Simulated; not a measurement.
Isolated molecules relaxed with PBE0-D4/def2-TZVP; ΔE leaves out vibrations. CCSD(T)/CBS is the MP2 limit (def2-TZVPP, def2-QZVPP) plus CCSD(T) − MP2 in def2-TZVPP, frozen cores. This one scheme is used for every species. DFT in def2-TZVPP. B3LYP here is the variant with VWN-RPA as its local correlation; programs differ in this. For Se outer-core shells are correlated without core-valence functions, which leaves a few kJ/mol of doubt a bond. Scalar relativity is left out up to krypton. Each species was taken in one conformer, which may not be the lowest.

`O[SiH]1C[Se]1` + HCl → `Cl[SiH]1C[Se]1` + H₂O  (ligand exchange at the Si–O bond)

(1) Is it downhill or uphill in electronic energy at CCSD(T)/CBS, and by how much? (An estimate is asked.)

(2) What do these levels give: r2SCAN-D4, B97M-V, B2PLYP, revPBE, B3LYP, CCSD(T)/def2-SVP? (An estimate is asked.)

Largest T1 diagnostic among the species: 0.011.

Answers

(1) Computed: Downhill: ΔE = -0.06 eV.

(2) The calculation gave: r2SCAN-D4 -0.03, B97M-V -0.01, B2PLYP 0.00, revPBE -0.09, B3LYP 0.02, CCSD(T)/def2-SVP -0.02 eV.

In def2-TZVPP, CCSD(T) changes the Hartree–Fock value by −0.07 eV (the triples alone add −0.02 eV) and MP2 changes it by −0.12 eV. Leaving LDA and LC-ωPBE aside and taking each functional with its dispersion term where it has one, the values, not all of them listed here, spread over 0.15 eV, from revPBE-D4 to CAM-B3LYP-D4. LDA lies +0.06 eV from PBE without D4. At CCSD(T), def2-SVP lies +0.04 eV from the extrapolated value and def2-TZVPP +0.06 eV.

Wall times of runs on species here (2 to 8 atoms): revPBE-D4/def2-TZVPP single point (4 runs), 0.2 to 3.3 s each; CAM-B3LYP-D4/def2-TZVPP single point (4 runs), 0.25 to 6.5 s each; B97M-V/def2-TZVPP single point (4 runs), 0.55 to 16 s each; PBE0-D4/def2-TZVP vibrational analysis (4 runs), 0.8 s to 3 min each. They ran on 2 to 4 threads of Arm Neoverse V1 (where recorded). Some hosts were shared with other jobs. The program was a development build.
